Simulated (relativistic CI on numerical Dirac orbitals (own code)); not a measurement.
Pa XCI: computed level list

These numbers are calculated, not measured: Dirac equation for one electron, model QED (radiative potential, 1s self-energy scaled to tabulated hydrogen-like ionisation energies) (own radial code, finite nucleus).

Configurations in the expansion: 1s, 2s, 2p, 3s, 3p, 3d, 4s, 4p, 4d, 4f, 5s, 5p, 5d, 5f, 5g, 6s, 6p, 6d. Levels of other configurations are missing.

The lowest level is 1s ²S1/2, with 100 % of that term; Hund's rules for 1s give ²S with J = 1/2, in agreement.

```tsv
No.	Configuration	Term	J	E (10³ cm⁻¹)	%	Landé g
1	1s	²S	1/2	0	100	1.668
2	2p	²P°	1/2	767845	100	0.579
3	2s	²S	1/2	768395	100	1.915
4	2p	²P°	3/2	802749	100	1.274
5	3p	²P°	1/2	921173	100	0.629
6	3s	²S	1/2	921336	100	1.965
7	3d	²D	3/2	931562	100	0.772
8	3p	²P°	3/2	931586	100	1.307
9	3d	²D	5/2	934246	100	1.175
10	4p	²P°	1/2	973276	100	0.645
11	4s	²S	1/2	973343	100	1.982
12	4d	²D	3/2	977605	100	0.784
13	4p	²P°	3/2	977615	100	1.319
14	4f	²F°	5/2	978745	100	0.842
15	4d	²D	5/2	978748	100	1.186
16	4f	²F°	7/2	979287	100	1.129
17	5p	²P°	1/2	996752	100	0.653
18	5s	²S	1/2	996786	100	1.989
19	5d	²D	3/2	998942	100	0.790
20	5p	²P°	3/2	998946	100	1.324
21	5f	²F°	5/2	999526	100	0.848
22	5d	²D	5/2	999527	100	1.191
23	5g	²G	7/2	999804	100	0.880
24	5f	²F°	7/2	999805	100	1.134
25	5g	²G	9/2	999968	100	1.102
26	6p	²P°	1/2	1009248	100	0.657
27	6s	²S	1/2	1009267	100	1.993
28	6d	²D	3/2	1010502	100	0.793
29	6p	²P°	3/2	1010505	100	1.327
30	6d	²D	5/2	1010841	100	1.194
```

Energies count from the lowest computed level; ° marks odd parity.

Timing: a run of the calculation behind this needed 0.85 s (wall time) on one thread (processor not recorded).
